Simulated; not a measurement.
Program: an electronic-structure code. Geometries: PBE0-D4/def2-TZVP. ΔE: electronic, gas phase. CCSD(T)/CBS is the MP2 limit (def2-TZVPP, def2-QZVPP) plus CCSD(T) − MP2 in def2-TZVPP, frozen cores. This one scheme is used for every species. DFT in def2-TZVPP. One conformer a species, not always the lowest.

`C=CF` + `OCc1ccccc1` → `C=COCc1ccccc1` + H–F  (substitution at a C–F bond)

`C=CF`:

Cartesian coordinates in Å:
```
C 0.203 -0.584 -0.332
C -0.112 0.538 0.282
F -1.333 0.763 0.777
H -0.519 -1.379 -0.464
H 1.206 -0.713 -0.713
H 0.556 1.375 0.451
```

`OCc1ccccc1`:

Z-matrix (Å, degrees):
```
C
C 1 1.505
O 1 1.410 2 113.8
H 1 1.094 2 109.9 3 117.8
H 1 1.098 2 109.3 3 -125.2
C 2 1.390 1 120.6 3 144.1
C 2 1.392 1 120.5 3 -36.8
H 3 0.961 1 108.0 2 -55.7
C 6 1.387 2 120.7 1 178.6
H 6 1.086 2 119.4 1 -1.7
C 7 1.386 2 120.5 1 -179.0
H 7 1.084 2 119.1 1 1.5
C 9 1.386 6 120.0 2 0.5
H 9 1.084 6 119.9 2 179.9
H 11 1.084 7 119.8 2 -179.9
H 13 1.084 9 120.2 6 179.6
```

`C=COCc1ccccc1`:

Cartesian coordinates in Å:
```
C 0.907 -1.113 -3.772
C 0.240 -1.372 -2.656
O 0.302 -0.576 -1.568
C -0.478 -1.010 -0.462
C -0.313 -0.035 0.659
C 0.705 -0.199 1.591
C 0.877 0.718 2.615
C 0.029 1.811 2.715
C -0.989 1.983 1.789
C -1.158 1.063 0.767
H 0.820 -1.786 -4.613
H 1.541 -0.240 -3.863
H -0.399 -2.248 -2.560
H -1.531 -1.074 -0.760
H -0.147 -2.009 -0.151
H 1.369 -1.054 1.510
H 1.672 0.579 3.338
H 0.160 2.529 3.517
H -1.655 2.835 1.865
H -1.952 1.197 0.040
```

H–F:

Z-matrix (Å, degrees):
```
F
H 1 0.920
```

Problem. Is it downhill or uphill in electronic energy at CCSD(T)/CBS, and by how much? (An estimate is asked.)

Solution. The calculation gave: Downhill: ΔE = -5.1 kcal/mol.

Problem. What do these levels give: PBE0-D4, B2PLYP, PBE0, HF/def2-TZVPP, HF/CBS(def2), MP2/CBS(def2)? (An estimate is asked.)

Solution. The calculation gave: PBE0-D4 -3.6, B2PLYP -3.2, PBE0 -2.5, HF/def2-TZVPP -0.8, HF/CBS(def2) -0.9, MP2/CBS(def2) -6.9 kcal/mol.

Largest T1 diagnostic among the species: 0.012.

In def2-TZVPP, CCSD(T) changes the Hartree–Fock value by −3.7 kcal/mol (the triples alone add −0.7 kcal/mol) and MP2 changes it by −5.5 kcal/mol. The D4 term adds −1.8 kcal/mol with B3LYP and −1.1 kcal/mol with PBE0; it sums over pairs of atoms, weighted by their polarisabilities, and B3LYP, whose exchange is more repulsive, gets the larger term.

B3LYP here is the variant with VWN-RPA as its local correlation; programs differ in this.

Wall-clock times of runs on species here (2 to 20 atoms): CCSD(T)/def2-QZVPP single point, 0.75 s on 2 threads; MP2/def2-QZVPP single point (3 runs), 5.5 to 12 s each on 2 to 6 threads, plus one NVIDIA H100 GPU for 2 of the runs; PBE0-D4/def2-TZVP relaxation (4 runs), 0.76 to 37 s each on 2 to 6 threads, plus one NVIDIA H100 GPU for 2 of the runs; PBE0-D4/def2-TZVP vibrational analysis (3 runs), 1.2 s to 9 min each on 2 threads, plus one NVIDIA H100 GPU for one of the runs. The processor was AMD EPYC 7R13 (where recorded). Some hosts and some GPUs were shared with other jobs. The program was a development build.
